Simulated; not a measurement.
Reaction (redistribution): `[SiH3]C1=CC1` + `SS[SiH]1CO1` → `S[SiH2]C1=CC1` + `S[SiH]1CO1`

Computed with an electronic-structure code on PBE0-D4/def2-TZVP structures; ΔE is electronic, products minus reactants. CBS: MP2 limit from def2 TZ/QZ plus the TZ coupled-cluster correction, frozen cores. DFT in def2-TZVPP. B3LYP here is the variant with VWN-RPA as its local correlation; programs differ in this. One conformer a species, not always the lowest.

Q: Is it downhill or uphill in electronic energy at CCSD(T)/CBS, and by how much? (Best estimate.)

A: the program gave: Downhill: ΔE = -24.1 kcal/mol.

Q: What do these levels give: r2SCAN-D4, B3LYP-D4, ωB97M-V, r2SCAN, B3LYP, HF/def2-TZVPP, SCS-MP2/def2-TZVPP, CCSD/def2-TZVPP, CCSD(T)/def2-TZVPP, HF/def2-QZVPP, HF/CBS(def2), CCSD/CBS(def2)? (Best estimate.)

A: the program gave: r2SCAN-D4 -24.0, B3LYP-D4 -22.1, ωB97M-V -23.7, r2SCAN -24.1, B3LYP -22.9, HF/def2-TZVPP -25.4, SCS-MP2/def2-TZVPP -24.7, CCSD/def2-TZVPP -25.2, CCSD(T)/def2-TZVPP -24.7, HF/def2-QZVPP -25.3, HF/CBS(def2) -25.3, CCSD/CBS(def2) -24.6 kcal/mol.

Largest T1 diagnostic among the species: 0.014.

From PBE to PBE0 (25 % exact exchange), in def2-TZVPP and without D4, ΔE moves by −1.5 kcal/mol. The D4 term adds +0.9 kcal/mol with B3LYP and +0.4 kcal/mol with PBE0; it sums over pairs of atoms, weighted by their polarisabilities, and B3LYP, whose exchange is more repulsive, gets the larger term.

Wall-clock times of runs on species here (8 to 11 atoms): PBE0-D4/def2-TZVPP single point (4 runs), 1.1 to 4.3 s each; PBE0-D4/def2-TZVP vibrational analysis (3 runs), 96 s to 2.8 min each. They ran on 2 to 4 threads of various AMD EPYC and Arm Neoverse processors (where recorded). Some hosts were shared with other jobs. The program was a development build.
